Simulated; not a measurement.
Values are calculated unless marked as measured or tabulated.
Kinetic energies: the exact non-interacting value of the Kohn-Sham orbitals and orbital-free approximations, in hartree. Species: Rg [Rn] 5f14 6d10 7s1; Cm3+ [Rn] 5f7; Au [Xe] 4f14 5d10 6s1; Cu [Ar] 3d10 4s1. Code: a radial shooting solver on a logarithmic mesh with Libxc functionals. Model: non-relativistic Kohn-Sham, PBE, spin-polarised, spherical densities, point nucleus. Every spin shell is full or empty, so the densities are truly spherical. Functionals are evaluated on that one density, not self-consistently.

[
 {"functional": "exact", "Rg": "40074.9", "Cm3+": "28390.5", "Au": "17864.8", "Cu": "1639.11"},
 {"functional": "Thomas-Fermi", "Rg": "38415", "Cm3+": "27159", "Au": "17035", "Cu": "1533.3"},
 {"functional": "TF + vW", "Rg": "51115", "Cm3+": "36612", "Au": "23387", "Cu": "2351.9"},
 {"functional": "TF + vW/9", "Rg": "39826", "Cm3+": "28209", "Au": "17741", "Cu": "1624.3"},
 {"functional": "TF + vW/5", "Rg": "40955", "Cm3+": "29050", "Au": "18305", "Cu": "1697.0"},
 {"functional": "LC94", "Rg": "40092", "Cm3+": "28403", "Au": "17867", "Cu": "1636.8"},
 {"functional": "APBEK", "Rg": "40097", "Cm3+": "28408", "Au": "17871", "Cu": "1638.3"},
 {"functional": "revAPBEK", "Rg": "40143", "Cm3+": "28443", "Au": "17896", "Cu": "1642.3"},
 {"functional": "Thakkar", "Rg": "39731", "Cm3+": "28160", "Au": "17725", "Cu": "1629.7"},
 {"functional": "Pearson", "Rg": "39778", "Cm3+": "28172", "Au": "17713", "Cu": "1617.1"},
 {"functional": "Ernzerhof", "Rg": "39896", "Cm3+": "28263", "Au": "17778", "Cu": "1630.7"}
]

Cost: 4 timed runs behind this took 0.29 to 0.53 s of wall time each, on one thread (processor not recorded).
